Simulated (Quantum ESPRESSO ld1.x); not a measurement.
Species: Cm+. Configuration: [Rn] 5f(up 7, down 0) 7s2 (the NIST ground configuration).

Method: scalar-relativistic Kohn-Sham, LDA (Slater exchange, Perdew-Zunger correlation), spin-polarised, spherical densities, point nucleus; computed with ld1.x of Quantum ESPRESSO 7.5.

Energy parts (eV):
part                      energy
total                  -849278.9
kinetic                1019998.9
electron-nucleus      -2168895.7
Hartree                 313085.9
exchange-correlation    -13468.0

Orbitals (lengths in bohr, moments of r in powers of bohr; r(90%) holds 90 % of the orbital's charge):
| orbital | occ. | eigenvalue (eV) | <r^4> | <r> | r(90%) |
|---|---|---|---|---|---|
| 1s down | 1 | -128899 | 1.550e-07 | 0.01278 | 0.0238 |
| 1s up | 1 | -128899 | 1.550e-07 | 0.01278 | 0.0238 |
| 2s up | 1 | -24510.7 | 0.00002079 | 0.05366 | 0.0840 |
| 2s down | 1 | -24510.7 | 0.00002079 | 0.05366 | 0.0840 |
| 2p up | 3 | -20027.5 | 0.00001987 | 0.05066 | 0.0830 |
| 2p down | 3 | -20027.4 | 0.00001986 | 0.05066 | 0.0830 |
| 3s up | 1 | -6281.20 | 0.0007324 | 0.1386 | 0.204 |
| 3s down | 1 | -6280.40 | 0.0007323 | 0.1386 | 0.204 |
| 3p up | 3 | -5050.67 | 0.0009057 | 0.1439 | 0.215 |
| 3p down | 3 | -5049.84 | 0.0009055 | 0.1439 | 0.215 |
| 3d up | 5 | -4057.65 | 0.0007029 | 0.1312 | 0.203 |
| 3d down | 5 | -4056.98 | 0.0007028 | 0.1312 | 0.203 |
| 4s up | 1 | -1647.73 | 0.01449 | 0.2988 | 0.427 |
| 4s down | 1 | -1647.14 | 0.01449 | 0.2988 | 0.427 |
| 4p up | 3 | -1246.80 | 0.02063 | 0.3240 | 0.467 |
| 4p down | 3 | -1246.25 | 0.02062 | 0.3240 | 0.467 |
| 4d up | 5 | -869.549 | 0.02558 | 0.3353 | 0.495 |
| 4d down | 5 | -868.946 | 0.02553 | 0.3352 | 0.495 |
| 4f up | 7 | -478.300 | 0.02747 | 0.3276 | 0.505 |
| 4f down | 7 | -477.458 | 0.02735 | 0.3275 | 0.505 |
| 5s up | 1 | -382.988 | 0.2466 | 0.6130 | 0.864 |
| 5s down | 1 | -380.400 | 0.2444 | 0.6117 | 0.862 |
| 5p up | 3 | -256.270 | 0.4136 | 0.6931 | 0.985 |
| 5p down | 3 | -253.038 | 0.4097 | 0.6912 | 0.982 |
| 5d up | 5 | -130.168 | 0.8160 | 0.8057 | 1.17 |
| 5d down | 5 | -126.400 | 0.8119 | 0.8037 | 1.17 |
| 6s up | 1 | -65.5011 | 5.695 | 1.336 | 1.90 |
| 6s down | 1 | -62.0274 | 5.973 | 1.349 | 1.92 |
| 6p up | 3 | -34.8771 | 14.35 | 1.660 | 2.39 |
| 6p down | 3 | -32.3313 | 15.81 | 1.694 | 2.45 |
| 5f up | 7 | -16.1084 | 6.628 | 1.206 | 1.92 |
| 5f down | 0 | -12.4775 | 8.807 | 1.252 | 2.03 |
| 7s up | 1 | -10.9715 | 248.1 | 3.410 | 4.90 |
| 7s down | 1 | -10.5131 | 275.2 | 3.500 | 5.03 |

The highest occupied level is 7s down at -10.513 eV. The configuration is held as typed, so some empty levels lie below it. The density falls to 0.001 e/bohr^3 at r = 4.79 bohr. Summed over all electrons, <r^2> = 77.92 bohr^2, which gives a Langevin (diamagnetic) susceptibility term of -61.7 x 10^-6 cm^3/mol.

Run time: the calculation behind this took 1.6 s of wall time on one thread (processor not recorded).
